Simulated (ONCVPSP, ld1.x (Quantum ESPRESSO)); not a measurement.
**Pseudopotentials across the periodic table**

Generated with ld1.x 7.5 (TM, RRKJ, ultrasoft, PAW), atompaw 4.2 or ONCVPSP 4.0.1. The cutoff is in Ry: for ld1.x and atompaw files where the sum of valence levels is converged to 10 mRy in a Bessel basis, for ONCV files where the hardest occupied wave has 1 mHa per electron of residual kinetic energy. The error is the largest all-electron minus pseudo excitation energy over each file’s own four to seven test configurations (ionisations up to +4, promotions, holes and added fractions of an electron), all of which were solved. The labels leave out finer settings (local radius, basis sizes, second energies), which also bear on the numbers. Spin-polarised tests are not counted. The rows are a selection from randomly drawn settings: files with unsolved tests, undetermined cutoffs or missed reference levels are left out.

A true bound ghost makes a file unfit for plane-wave use even where its test errors are small: the radial tests pick states by their node count and pass the ghost by.

```csv
element,potential,cutoff (Ry),largest error (meV),bound ghosts
Sc,"ONCV, PBE, scalar-relativistic, rc 1.55/1.60/2.35 (spd), local smoothed, core correction yes, reference 3s2 3p6 3d1, qcut 9.6/6.7/8.1, projectors 3/2/1",52,+180,none
Sc,"ONCV, LDA (Perdew-Zunger), scalar-relativistic, rc 2.10/1.80/2.20/1.70 (spdf), local smoothed, core correction yes, reference 3s2 3p6 3d1 4s2, qcut 5.2/9.3/7.9/6.7, projectors 2/2/2/3",42,+126,none
Fe,"ONCV, PW91, fully relativistic, rc 2.10/2.00/1.10/2.10 (spdf), local smoothed, core correction yes, reference 3d6 4s2, qcut 3.1/3.8/14.5/4.6, projectors 2/2/2/2",164,-28,"p3/2, p1/2"
Ru,"ONCV, PBE, fully relativistic, rc 1.90/1.75/1.50 (spd), local smoothed, core correction yes, reference 4s2 4p6 4d7 5s1, qcut 6/10/5.4, projectors 2/2/2",174,+7.5,none
Au,"ONCV, PBE, scalar-relativistic, rc 2.55/2.05/2.05/2.35 (spdf), local d, core correction yes, reference 5d10, qcut 2.3/3.7/6.3/5, projectors 2/2/0/1",33,-225,p
Pa,"ONCV, Wu-Cohen, scalar-relativistic, rc 2.70/1.95/4.00/2.05 (spdf), local smoothed, core correction yes, reference 5f1.5 6s2 6p6 6d1.5 7s2, qcut 4.5/3.4/4.6/9, projectors 3/2/2/2",91,-45,none
```

(1) Fill in the row for At: ONCV, PBE, fully relativistic, rc 1.45/1.40/1.40/1.40 (spdf), local smoothed, core correction no, reference 5s2 5p6 5d10 6s2 6p4, qcut 9.1/8/11.5/7.4, projectors 2/2/2/1.

(2) Fill in the row for F: PAW, PBE, scalar-relativistic, rc 0.70/1.55/1.60 (spd), local smoothed, core correction yes, reference 2s2 2p5.

(3) Fill in the row for Ta: ONCV, revPBE, scalar-relativistic, rc 2.60/1.35/2.25 (spd), local smoothed, core correction yes, reference 5p6 5d3 6s1.5, qcut 2.2/6.4/8.1, projectors 2/2/2.

## Answers

(1) cutoff 63 Ry, largest error -6.6 meV, bound ghosts: none.

(2) cutoff 60 Ry, largest error -91 meV, bound ghosts: none.

(3) cutoff 44 Ry, largest error -260 meV, bound ghosts: s.

Timing: 9 timed runs behind this needed 3.4 to 11 s of wall time each (median 6.1 s), on one thread (processor not recorded).
